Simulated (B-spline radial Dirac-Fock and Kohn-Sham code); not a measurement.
Calculated with a radial atomic solver, using Dirac-Fock energy differences between relaxed states, corrected for Breit and QED terms. Free atoms and ions in their tabulated ground configurations, energies from the vacuum level.

Question: Order these levels by binding energy, lowest first.
A. Eu⁵⁺ 3d3/2
B. Pm⁴⁺ 3d5/2
C. Ta²⁺ 3p1/2
D. Ta⁶⁺ 3s
E. Ta 3d5/2
F. Pa⁵⁺ 4p1/2

Answer: B (1092.8 eV), A (1242.4 eV), F (1294.2 eV), E (1741.6 eV), C (2495.5 eV), D (2814.3 eV).
